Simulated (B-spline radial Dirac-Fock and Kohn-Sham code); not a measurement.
Method: a relativistic independent-particle model: LDA orbitals of the hole state, radiative multipoles to third order, Auger rates from the Coulomb interaction with a continuum orbital, Dirac-Fock energies. Computed with a radial atomic solver. Free neutral atoms.

Problem. Order these holes by fluorescence yield, smallest first.
A. Yb K (1s)
B. Se M5 (3d5/2)
C. K L2 (2p1/2)
D. Am M4 (3d3/2)
E. Cs M5 (3d5/2)

Solution. B (2.73e-05), C (0.000182), E (0.000422), D (0.0543), A (0.952).
